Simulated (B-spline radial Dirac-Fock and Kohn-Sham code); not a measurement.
## Photoemission from Po at 2000 eV, detector at θ = 90°, φ = 0°

System: atomic polonium, configuration 1s2 2s2 2p6 3s2 3p6 3d10 4s2 4p6 4d10 4f14 5s2 5p6 5d10 6s2 6p4. Model: Dirac-Hartree-Slater photoionisation with a Latter tail; cross sections with all multipoles, angular parameters from the dipole term and its interference with E2. Program: a B-spline atomic structure program. Thresholds are tabulated edges, those marked * orbital energies of the model. For linearly polarised light dσ/dΩ = σ/(4π) [1 + β P₂(cos θ) + (δ + γ cos²θ) sin θ cos φ], with θ from the polarisation vector and φ the angle between the beam and the projection of the electron momentum on the plane normal to the polarisation. The dipole factor is 1 + βP₂ and the non-dipole term is the rest of the bracket. Open shells are filled statistically over j.

The run's input, task.json:

```json
{"items": [{
  "Z": 84,
  "q": 0,
  "cfg": [[1, 0, 2], [2, 0, 2], [2, 1, 6], [3, 0, 2], [3, 1, 6], [3, 2, 10], [4, 0, 2], [4, 1, 6], [4, 2, 10], [4, 3, 14], [5, 0, 2], [5, 1, 6], [5, 2, 10], [6, 0, 2], [6, 1, 4]],
  "A": 209,
  "rrms": 5.5628,
  "do": "xps",
  "hv": [62.2, 75.5, 87.2, 106.0, 123.0, 126.0, 128.0, 197.0, 386.0, 400, 442.0, 521.0, 571.0, 600, 800, 840.0, 1253.6, 1880.0, 2000, 2520.0, 2984.4, 3230.0, 3380.0, 4060.0, 4960.0, 5400.0, 5414.7, 5770.0, 15000],
  "edges": {"K": 93105.0, "L1": 16939.0, "L2": 16244.0, "L3": 13814.0, "M1": 4149.0, "M2": 3854.0, "M3": 3302.0, "M4": 2798.0, "M5": 2683.0, "N1": 995.0, "N2": 851.0, "N3": 705.0, "N4": 500.0, "N5": 473.0, "N6": 184.0, "N7": 184.0, "O1": 177.0, "O2": 132.0, "O3": 104.0}
}]}
```

Command: `python xray2_run.py task.json out`

```
subshell  threshold (eV)  σ (kb)     β      γ       δ  dipole factor  non-dipole term  dσ/dΩ (kb/sr)
      4s           995.0    19.1  1.80   0.72   0.000          0.098            0.000          0.150
   4p1/2           851.0    21.7  1.47   0.50   0.013          0.266           +0.013          0.481
   4p3/2           705.0    59.1  1.44   0.26   0.006          0.278           +0.006           1.34
   4d3/2           500.0    78.9  1.18  -0.05   0.009          0.409           +0.009           2.62
   4d5/2           473.0     113  1.28  -0.06   0.010          0.361           +0.010           3.34
   4f5/2           184.0    65.0  1.06   0.29   0.096          0.469           +0.096           2.93
   4f7/2           184.0    82.7  1.06   0.31   0.097          0.472           +0.097           3.75
      5s           177.0    5.03  1.84   0.46  -0.001          0.081           -0.001         0.0319
   5p1/2           132.0    5.22  1.65   0.27  -0.005          0.175           -0.005         0.0707
   5p3/2           104.0    12.6  1.59   0.12  -0.003          0.204           -0.003          0.202
   5d3/2          41.47*    11.0  1.33  -0.04   0.011          0.337           +0.011          0.304
   5d5/2          37.74*    15.3  1.38  -0.03   0.011          0.309           +0.011          0.390
      6s          19.81*   0.768  1.84   0.43  -0.001          0.078           -0.001        0.00471
   6p1/2           9.81*   0.375  1.67   0.24  -0.006          0.165           -0.006        0.00474
   6p3/2           7.07*   0.751  1.61   0.11  -0.004          0.195           -0.004         0.0114
```

Values without a named source are computed, but for edge energies of neutral atoms, which are taken from tables.
